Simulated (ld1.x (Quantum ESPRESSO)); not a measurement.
## Varying the RRKJ potential for Am

Base potential:

Am, norm-conserving RRKJ (Kleinman–Bylander form), made with ld1.x (Quantum ESPRESSO) 7.5 (PBE, fully relativistic). Core [Xe] 4f14 5d10, reference 5f6 6s2 6p6 6d1 7s2 7p0. Waves: 6p (bound): rc 2.05 bohr; 6d (bound): rc 2.50 bohr; 5f (bound): rc 1.65 bohr; 6s (bound): rc 1.65 bohr. Local part: the s channel. Core correction: a·sin(br)/r model core inside 1.70 bohr.

Open shells are filled in proportion to 2j + 1 (rel_dist='average').

Occupied shells without a wave of their own: 7s. They enter only through the test configuration that unscreens the potential, and ld1.x also counts them in the model core charge.

All-electron outer shells of the reference configuration (PBE, scalar-relativistic, ld1.x):

```tsv
shell	level (eV)	outermost node (bohr)	outermost maximum (bohr)
5p	-237.46	0.39	0.67
5d	-115.66	0.41	0.75
6s	-54.03	0.73	1.26
6p	-25.33	0.83	1.50
5f	-5.99	0.41	0.95
7s	-4.45	1.64	3.31
6d	-2.10	1.00	2.27
7p	-1.12	2.09	4.81
```

Cutoffs, loose and tight: the cutoffs (Ry, on a coarse ladder) from which the occupation-weighted sum of valence levels, in a spherical-Bessel basis at the reference potential, stays within 10 and 1 mRy of its value at 400 Ry. They do not see the model core or the augmentation charge, which bear on the density cutoff. Test errors are all-electron minus pseudo excitation energies from the reference, over the configurations 5f7 6s2 6p6 6d0 7s2 7p0; 5f7 6s2 6p6 6d0 7s1 7p0; 5f7 6s2 6p6 6d0 7s0 7p0; 5f7 6s2 6p6 6d1 7s1 7p0; 5f7 6s2 6p6 6d1 7s0 7p0; 5f7 6s2 6p6 6d0 7s0 7p1; 5f6 6s2 6p6 6d0 7s2 7p0. A dash means not determined; rows that change the core or the reference have their own tests. The largest error is taken over the tests solved by every variant that gives reliable tests at all: 5f6 6s2 6p6 6d0 7s2 7p0; 5f7 6s2 6p6 6d0 7s0 7p0; 5f7 6s2 6p6 6d0 7s0 7p1; 5f7 6s2 6p6 6d1 7s0 7p0.

With those shells counted twice in exchange and correlation these files are broken, and their errors move erratically; no question is asked of them.

Cutoffs are not given where the Bessel-basis levels miss the radial ones by over 6 mRy, ghosts where they miss by over 20 mRy; a channel whose overlap is not positive is not tested.

```tsv
change	outcome	bound ghosts	largest test error (meV)
base	generated	not determined	-970
all radii but the core radius scaled by about 0.74 (s 1.22, p 1.52, d 1.84, f 1.22 bohr)	failed: compute_phi: phi has nodes before r_c	–	–
all radii but the core radius scaled by about 0.83 (s 1.36, p 1.70, d 2.08, f 1.36 bohr)	failed: compute_phi: phi has nodes before r_c	–	–
all radii but the core radius scaled by about 0.91 (s 1.50, p 1.86, d 2.26, f 1.50 bohr)	failed: compute_phi: phi has nodes before r_c	–	–
all radii but the core radius scaled by about 0.95 (s 1.56, p 1.94, d 2.36, f 1.56 bohr)	failed: compute_phi: phi has nodes before r_c	–	–
all radii but the core radius scaled by about 1.10 (s 1.82, p 2.26, d 2.76, f 1.82 bohr)	generated, misses its reference levels by 0.35 eV	not determined	-1438
all radii but the core radius scaled by about 1.19 (s 1.96, p 2.44, d 2.96, f 1.96 bohr)	generated, misses its reference levels by 0.67 eV	not determined	-2200
all radii but the core radius scaled by about 1.25 (s 2.06, p 2.56, d 3.14, f 2.06 bohr)	generated, misses its reference levels by 0.99 eV	not determined	no test is counted, since the test run did not reproduce the reference configuration
all radii but the core radius scaled by about 1.31 (s 2.16, p 2.70, d 3.28, f 2.16 bohr)	generated, misses its reference levels by 1.39 eV	not determined	no test is counted, since the test run did not reproduce the reference configuration
all radii but the core radius scaled by about 1.38 (s 2.28, p 2.84, d 3.46, f 2.28 bohr)	generated, misses its reference levels by 1.74 eV	not determined	no test is counted, since the test run did not reproduce the reference configuration
```

Reading the sweep of the scale of all radii but the core radius (base = 1) (base included, trends over the rows without a ghost): The generation fails at 0.74, 0.83, 0.91, 0.95.

Cost: 10 timed runs behind this (4 unconverged or failed) lasted 0.34 to 29 s of wall time each (median 4.3 s), on one thread (processor not recorded).
